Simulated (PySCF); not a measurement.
Correlation energy of Po²⁺ (polonium, charge +2)

[Xe] 4f14 5d10 6s2 6p2, high-spin 3P determinant. All numbers are calculated (PySCF 2.14, a scalar-relativistic core potential, in def2-TZVPPD with the def2 core potential (60 electrons) (7s6p4d2f, 59 functions)). Frozen: nothing; 22 electrons correlated.

```json
{"level": "CCSD", "correlation energy (mhartree)": "-439.78"}
{"level": "(T)", "correlation energy (mhartree)": "-7.10"}
{"level": "CCSD(T)", "correlation energy (mhartree)": "-446.88"}
```

Diagnostics: T1 = 0.0054, D1 = 0.0251, largest double amplitude 0.056.

Question: Is a single reference adequate?

Answer: Yes, within this model without spin-orbit coupling: T1 lies below 0.03 and no double amplitude reaches 0.07.

The basis has no tight functions for the innermost shells, so their pair energies are far from complete.

This basis was not built for core-valence correlation, so the inner-shell part is incomplete.

Spin-orbit coupling is strong in this species, so the high-spin LS determinant is a model state.
